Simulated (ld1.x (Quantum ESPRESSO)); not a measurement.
revPBE ultrasoft dataset for uranium (U), scalar-relativistic all-electron reference.

The input file (ld1.x (Quantum ESPRESSO) 7.5):

```
&input
   title='U', zed=92., rel=1, dft='REVPBE', iswitch=3,
   config='[Rn] 5f3 6d1 7s2 7p0',
   nld=4, rlderiv=4.60, eminld=-6.0, emaxld=5.0, deld=0.02
 /
 &inputp
   pseudotype=3, tm=.true., lloc=-1, rcloc=3.35,
   nlcc=.true., new_core_ps=.true.,
   which_augfun='PSQ', rmatch_augfun_nc=.true.,
   file_pseudopw='U.UPF', file_wfcaegen='ae.wfc', file_wfcncgen='nc.wfc', file_beta='beta', file_chi='chi', file_wfcusgen='us.wfc'
 /
8
6S  1  0   2.00   0.00  1.95  2.65  0.0
7S  2  0   2.00   0.00  1.95  2.65  0.0
6P  2  1   6.00   0.00  2.90  3.15  0.0
7P  3  1   0.00   0.00  2.90  3.15  0.0
6D  3  2   1.00   0.00  3.85  4.25  0.0
6D  3  2   0.00   1.15  3.85  4.25  0.0
5F  4  3   3.00   0.00  1.00  1.30  0.0
5F  4  3   0.00   2.55  1.00  1.30  0.0
 &test
   configts(1)='5f3 6s2 6p6 6d1 7s2 7p0'
 /
```

Command:

```bash
ld1.x < U.in > U.out
```

Output (shortened: banner, matrices, multipoles, cross overlaps and the repeated all-electron block are left out):

```
Program LD1 v.7.5
     --------------------------- All-electron run ----------------------------

     U
     scalar relativistic calculation

     atomic number is 92.00
     dft =REVPBE   lsd =0 sic =0 latt =0  beta=0.20 tr2=1.0E-14
     Exchange-correlation= REVPBE
                           (   1   4   4   4   0   0   0)
     mesh =1291 r(mesh) =  99.80432 a.u. xmin = -7.00 dx = 0.01250
     1 Ry =  13.60569312 eV, c = 137.03599908

     n l     nl                  e(Ry)          e(Ha)          e(eV)
     1 0     1S 1( 2.00)     -8534.1729     -4267.0864   -116113.3372
     2 0     2S 1( 2.00)     -1595.6696      -797.8348    -21710.1907
     2 1     2P 1( 6.00)     -1324.6068      -662.3034    -18022.1932
     3 0     3S 1( 2.00)      -402.8787      -201.4394     -5481.4442
     3 1     3P 1( 6.00)      -327.6756      -163.8378     -4458.2532
     4 0     4S 1( 2.00)      -102.6745       -51.3373     -1396.9584
     4 1     4P 1( 6.00)       -78.1242       -39.0621     -1062.9333
     3 2     3D 1(10.00)      -262.7032      -131.3516     -3574.2585
     5 0     5S 1( 2.00)       -22.8033       -11.4017      -310.2548
     5 1     5P 1( 6.00)       -15.2286        -7.6143      -207.1959
     4 2     4D 1(10.00)       -53.4980       -26.7490      -727.8771
     6 0     6S 1( 2.00)        -3.5153        -1.7576       -47.8276
     5 2     5D 1(10.00)        -7.2736        -3.6368       -98.9623
     4 3     4F 1(14.00)       -27.3957       -13.6979      -372.7378
     6 1     6P 1( 6.00)        -1.7065        -0.8533       -23.2187
     5 3     5F 1( 3.00)        -0.2438        -0.1219        -3.3176
     6 2     6D 1( 1.00)        -0.1677        -0.0838        -2.2812
     7 0     7S 1( 2.00)        -0.3072        -0.1536        -4.1802
     7 1     7P 1( 0.00)        -0.0830        -0.0415        -1.1290

     final scf error:  3.5E-15 reached in  32 iterations

     Etot =  -55959.184270 Ry,  -27979.592135 Ha, -761363.488588 eV

     Ekin =   65905.799007 Ry,   32952.899504 Ha,  896694.076318 eV
     Encl = -141743.060109 Ry,  -70871.530054 Ha,-1928512.578157 eV
     Eh   =   20822.833386 Ry,   10411.416693 Ha,  283309.081004 eV
     Exc  =    -944.756554 Ry,    -472.378277 Ha,  -12854.067754 eV

     normalization and overlap integrals

     s(1S/1S) =  1.000000  <r> =   0.0136  <r2> =    0.0003  r(max) =   0.0082
     s(2S/2S) =  1.000000  <r> =   0.0573  <r2> =    0.0039  r(max) =   0.0481
     s(2P/2P) =  1.000000  <r> =   0.0534  <r2> =    0.0035  r(max) =   0.0414
     s(3S/3S) =  1.000000  <r> =   0.1478  <r2> =    0.0250  r(max) =   0.1358
     s(3P/3P) =  1.000000  <r> =   0.1521  <r2> =    0.0269  r(max) =   0.1392
     s(4S/4S) =  1.000000  <r> =   0.3201  <r2> =    0.1155  r(max) =   0.3060
     s(4P/4P) =  1.000000  <r> =   0.3449  <r2> =    0.1350  r(max) =   0.3257
     s(3D/3D) =  1.000000  <r> =   0.1383  <r2> =    0.0224  r(max) =   0.1140
     s(5S/5S) =  1.000000  <r> =   0.6669  <r2> =    0.4969  r(max) =   0.6317
     s(5P/5P) =  1.000000  <r> =   0.7513  <r2> =    0.6332  r(max) =   0.7070
     s(4D/4D) =  1.000000  <r> =   0.3580  <r2> =    0.1474  r(max) =   0.3298
     s(6S/6S) =  1.000000  <r> =   1.4712  <r2> =    2.4173  r(max) =   1.3542
     s(5D/5D) =  1.000000  <r> =   0.8832  <r2> =    0.8857  r(max) =   0.8011
     s(4F/4F) =  1.000000  <r> =   0.3546  <r2> =    0.1472  r(max) =   0.2839
     s(6P/6P) =  1.000000  <r> =   1.8194  <r2> =    3.7277  r(max) =   1.6132
     s(5F/5F) =  1.000000  <r> =   1.4975  <r2> =    2.8515  r(max) =   1.0547
     s(6D/6D) =  1.000000  <r> =   3.2909  <r2> =   13.0788  r(max) =   2.4066
     s(7S/7S) =  1.000000  <r> =   4.0720  <r2> =   18.7719  r(max) =   3.5016
     s(7P/7P) =  1.000000  <r> =   6.2426  <r2> =   45.0380  r(max) =   4.9690

     ------------------------ End of All-electron run ------------------------

     --------------------- Generating US pseudopotential ---------------------

      Generating local potential from pseudized AE potential:
      Matching radius rcloc =   3.3500

      Local pseudo, rcloc= 3.331 Estimated cut-off energy=     2.20 Ry

      Computing core charge for nlcc:

       r > 1.14 : true rho core
      Core charge pseudized with two Bessel functions
      Integrated core pseudo-charge :  27.54
      Wfc-us  6S rcutus= 2.660  Estimated cut-off energy=     8.16 Ry
      Wfc-us  7S rcutus= 2.660  Estimated cut-off energy=    16.52 Ry
      Wfc-us  6P rcutus= 3.168  Estimated cut-off energy=     8.73 Ry
      Wfc-us  7P rcutus= 3.168  Estimated cut-off energy=    16.27 Ry
      Wfc-us  6D rcutus= 4.277  Estimated cut-off energy=     6.39 Ry
      Wfc-us  6D rcutus= 4.277  Estimated cut-off energy=     6.13 Ry
      Wfc-us  5F rcutus= 1.288  Estimated cut-off energy=    93.14 Ry
      Wfc-us  5F rcutus= 1.288  Estimated cut-off energy=   104.03 Ry

     Q pseudized with Bessel functions
     Expected ecutrho=     674.2234 due to l1=  3   l2=  3

     ------------------- End of pseudopotential generation -------------------

     Computing logarithmic derivative in   4.58129
     Computing logarithmic derivative in   4.58129
     Computing the partial wave expansion
     R is outside the sphere for l=    0 j= 0.00
     R is outside the sphere for l=    0 j= 0.00
     R is outside the sphere for l=    1 j= 0.00
     R is outside the sphere for l=    1 j= 0.00
     R is outside the sphere for l=    2 j= 0.00
     R is outside the sphere for l=    2 j= 0.00
     R is outside the sphere for l=    3 j= 0.00
     R is outside the sphere for l=    3 j= 0.00

     ---------------------- Testing the pseudopotential ----------------------

     U
     scalar relativistic calculation

     atomic number is 92.00   valence charge is 14.00
     dft =REVPBE   lsd =0 sic =0 latt =0  beta=0.20 tr2=1.0E-14
     mesh =1291 r(mesh) =  99.80432 xmin = -7.00 dx = 0.01250

     n l     nl             e AE (Ry)        e PS (Ry)    De AE-PS (Ry)
     4 3     5F   1( 3.00)       -0.24384       -0.24380       -0.00004
     1 0     6S   1( 2.00)       -3.51526       -3.51523       -0.00003
     2 1     6P   1( 6.00)       -1.70654       -1.70651       -0.00004
     3 2     6D   1( 1.00)       -0.16766       -0.16765       -0.00001
     2 0     7S   1( 2.00)       -0.30724       -0.30723       -0.00000
     3 1     7P   1( 0.00)       -0.08298       -0.08298        0.00000

     eps = 1.5E-16  iter =  6

     Etot =  -55959.184270 Ry,  -27979.592135 Ha, -761363.488588 eV
     Etotps =  -192.947941 Ry,     -96.473970 Ha,   -2625.190469 eV

     Ekin =      43.134001 Ry,      21.567001 Ha,     586.867985 eV
     Encl =    -206.517108 Ry,    -103.258554 Ha,   -2809.808392 eV
     Ehrt =      97.352097 Ry,      48.676049 Ha,    1324.542757 eV
     Ecxc =    -100.681850 Ry,     -50.340925 Ha,   -1369.846360 eV
     (Ecc =     -79.016251 Ry,     -39.508126 Ha,   -1075.070868 eV)
     Epseu=     -26.235081 Ry,     -13.117540 Ha,    -356.946459 eV

     ---------------------- End of pseudopotential test ----------------------
```

Generation and configuration tests took about 4.4 s on one core of a shared server CPU.
